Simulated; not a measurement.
Reactions of `NC([SiH3])S`.

Calculated with an electronic-structure code (gas phase, PBE0-D4/def2-TZVP geometries, no zero-point term in ΔE). CBS: MP2 limit from def2 TZ/QZ plus the TZ coupled-cluster correction, frozen cores. This one scheme is used for every species. Functionals use def2-TZVPP. Elements past krypton have def2 core potentials. For In outer-core shells are correlated without core-valence functions, which leaves a few kJ/mol of doubt a bond. One conformer a species, not always the lowest.

```tsv
reaction	ωB97X-V (kJ/mol)	ωB97M-V (kJ/mol)	CCSD(T)/CBS(def2) (kJ/mol)
`NC([SiH3])S` + `N[SiH3]` → `NC(S)N[SiH3]` + SiH₄	27	30	32
`NC([SiH3])S` + `OC(O)[SiH3]` → `OC([SiH3])O[SiH3]` + `NCS`	-88	-87	-88
`NC([SiH3])S` + H–F → `FC([SiH3])S` + NH₃	8	9	20
`NC([SiH3])S` + `N[SiH](N)Cl` → `N[SiH](Cl)N[SiH3]` + `NCS`	-57	-57	-58
`NC([SiH3])S` + `N[SiH2]O[SiH3]` → `N[SiH]([SiH3])O[SiH3]` + `NCS`	0	6	3
`NC([SiH3])S` + `CO[SiH](O)F` → `CO[SiH](F)O[SiH3]` + `NCS`	-108	-106	-108
`NC([SiH3])S` + `NC(O)(F)F` → `OC(F)(F)N[SiH3]` + `NCS`	-53	-52	-51
`NC([SiH3])S` + `[OH][In]([OH])[OH]` → `[OH][In]([OH])[O][SiH3]` + `NCS`	-103	-101	-105
`NC([SiH3])S` + H₂ → `NCS` + SiH₄	-29	-25	-24
```

Largest T1 diagnostic: 0.017, for `[OH][In]([OH])[OH]`.

Wall-clock times of runs on species here: PBE0-D4/def2-TZVP vibrational analysis (15 runs), 0.15 s to 4.6 min each. They ran on 2 to 4 threads of various AMD EPYC and Arm Neoverse processors (where recorded). Some shared hosts; development build.
